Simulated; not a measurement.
Computed with an electronic-structure code on PBE0-D4/def2-TZVP structures; ΔE is electronic, products minus reactants. CBS: MP2 limit from def2 TZ/QZ plus the TZ coupled-cluster correction, frozen cores. Functionals use def2-TZVPP. B3LYP here is the variant with VWN-RPA as its local correlation; programs differ in this. For Ge outer-core shells are correlated without core-valence functions, which leaves a few kJ/mol of doubt a bond. Scalar relativity is left out up to krypton. Each species was taken in one conformer, which may not be the lowest.

Consider the formal exchange of groups at the Al–C bond: `[NH2][AlH][CH2][GeH3]` + `BN=C` → `C=N[BH][AlH][NH2]` + `[CH3][GeH3]`.

`[NH2][AlH][CH2][GeH3]`:

```xyz
12

N     2.192    0.238   -0.158
Al    0.751    0.903   -0.938
C    -0.928   -0.067   -0.752
Ge   -1.324   -0.622    1.077
H     2.218   -0.605    0.393
H     3.107    0.657   -0.194
H     0.913    2.265   -1.733
H    -0.897   -0.978   -1.362
H    -1.766    0.533   -1.121
H    -0.215   -1.559    1.596
H    -1.382    0.604    2.011
H    -2.669   -1.370    1.181
```

`BN=C`:

Cartesian coordinates in Å:
```
B -0.134 -0.455 1.213
N 0.005 0.017 -0.045
C 0.133 0.451 -1.200
H 0.712 -0.198 2.019
H -1.098 -1.114 1.475
H -0.273 1.423 -1.492
H 0.656 -0.123 -1.970
```

`C=N[BH][AlH][NH2]`:

Cartesian coordinates in Å:
```
C 1.820 -0.520 1.261
N 1.200 0.412 0.710
B 0.494 1.375 0.097
Al -1.256 0.712 -0.922
N -1.611 -1.025 -0.882
H 2.604 -1.068 0.734
H 1.601 -0.814 2.290
H 0.898 2.502 0.173
H -2.300 1.605 -1.726
H -1.046 -1.715 -0.414
H -2.404 -1.465 -1.321
```

`[CH3][GeH3]`:

Cartesian coordinates in Å:
```
C 0.579 -0.649 -0.563
Ge -0.513 0.574 0.498
H 1.226 -0.089 -1.239
H 1.203 -1.261 0.089
H -0.058 -1.307 -1.155
H 0.384 1.508 1.332
H -1.424 -0.213 1.457
H -1.398 1.437 -0.419
```

Is it downhill or uphill in electronic energy at CCSD(T)/CBS, and by how much? (An estimate is asked.)

The program gave: Uphill: ΔE = +5.9 kcal/mol.

What do these levels give: B3LYP-D4, ωB97X-V, ωB97M-V, B2PLYP, PBE, r2SCAN, PBE0, CCSD/def2-TZVPP, MP2/def2-QZVPP, SCS-MP2/def2-QZVPP, HF/CBS(def2), CCSD/CBS(def2)? (An estimate is asked.)

The program gave: B3LYP-D4 4.7, ωB97X-V 5.9, ωB97M-V 6.7, B2PLYP 5.1, PBE 1.7, r2SCAN 3.9, PBE0 3.4, CCSD/def2-TZVPP 6.1, MP2/def2-QZVPP 7.2, SCS-MP2/def2-QZVPP 7.1, HF/CBS(def2) 7.9, CCSD/CBS(def2) 6.4 kcal/mol.

Largest T1 diagnostic among the species: 0.017.

From PBE to PBE0 (25 % exact exchange), in def2-TZVPP and without D4, ΔE moves by +1.7 kcal/mol. In def2-TZVPP, CCSD(T) changes the Hartree–Fock value by −2.3 kcal/mol (the triples alone add −0.5 kcal/mol) and MP2 changes it by −0.9 kcal/mol.

Wall-clock times of runs on species here (7 to 12 atoms): PBE0-D4/def2-TZVPP single point (4 runs), 1.2 to 3.5 s each; wB97X-V/def2-TZVPP single point (4 runs), 3.7 to 9 s each; B97M-V/def2-TZVPP single point (3 runs), 4.6 to 8 s each; MP2/def2-QZVPP single point (4 runs), 7.5 to 26 s each; PBE0-D4/def2-TZVP relaxation (4 runs), 8 s to 2 min each; PBE0-D4/def2-TZVP vibrational analysis (3 runs), 40 s to 1.9 min each. They ran on 2 to 4 threads of Arm Neoverse V1 or Arm Neoverse V2 (where recorded). Some hosts were shared, and the program was a development build.
